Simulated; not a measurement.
Values are calculated unless marked as measured or tabulated.
Species: neutral tantalum. Configuration: [Xe] 4f14 5d3 6s2. Level of theory: Dirac Kohn-Sham, AM05, spin-unpolarised, spherical densities, finite nucleus; open shells are shared between the two j in proportion to 2j + 1; Fermi nuclear charge, rms radius 5.3507 fm (a radial shooting solver on a logarithmic mesh with Libxc functionals).

Spin-orbit splittings of the eigenvalues, e(l+1/2) - e(l-1/2), with zeta = 2 splitting/(2l+1) and mean radii in bohr:

shell  occ.  splitting (eV)  zeta (eV)  <r> j=l-1/2  <r> j=l+1/2
2p        6            1268      845.7      0.06490      0.07273
3p        6           273.0      182.0       0.1944       0.2089
3d       10           59.53      23.81       0.1830       0.1875
4p        6           63.05      42.03       0.4646       0.4979
4d       10           11.59      4.635       0.5166       0.5282
4f       14           1.985     0.5671       0.6339       0.6448
5p        6           8.818      5.879        1.220        1.327
5d        3          0.5922     0.2369        2.185        2.297
6p        0          0.4438     0.2959        4.578        5.140

The calculation behind this took 0.25 s of wall time on one thread of Intel Xeon Platinum 8488C. The host was shared, so the time is rough.
